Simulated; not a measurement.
Results of a calculation; reference values are marked as such.
The carbon ion C3+, configuration [He] 2s1 (the NIST ground configuration).

Code: a radial shooting solver on a logarithmic mesh with Libxc functionals. Model: non-relativistic Kohn-Sham, revPBE, spin-polarised, spherical densities, point nucleus; open shells are filled with parallel spins first.

Energy parts (Ry):
part                      energy
total                  -69.56439
kinetic                 69.45524
electron-nucleus      -149.70299
Hartree                 18.69102
exchange-correlation    -8.00766

Orbitals (lengths in bohr, moments of r in powers of bohr; r(max) is where P^2 peaks; r(90%) holds 90 % of the orbital's charge):
orbital,occ.,eigenvalue (Ry),r(max),<1/r>,<r^4>,r(90%)
1s up,1,-24.41877,0.1736,5.670,0.02519,0.482
1s down,1,-24.34660,0.1738,5.666,0.02508,0.482
2s up,1,-4.24305,1.078,1.139,6.056,1.95

The highest occupied level is 2s up at -57.730 eV. For comparison, the ionisation energy in NIST's Atomic Spectra Database is 64.494 eV (measured). In exact Kohn-Sham theory the highest level is minus the ionisation energy, but local and semilocal functionals leave it too shallow, through self-interaction and a potential that decays too fast; potentials with the right tail come closer. The density falls to 0.001 e/bohr^3 at r = 2.44 bohr. Virial ratio -V/T = 2.00157.

Cost: the run behind this took 0.06 s of wall time on one thread (processor not recorded).
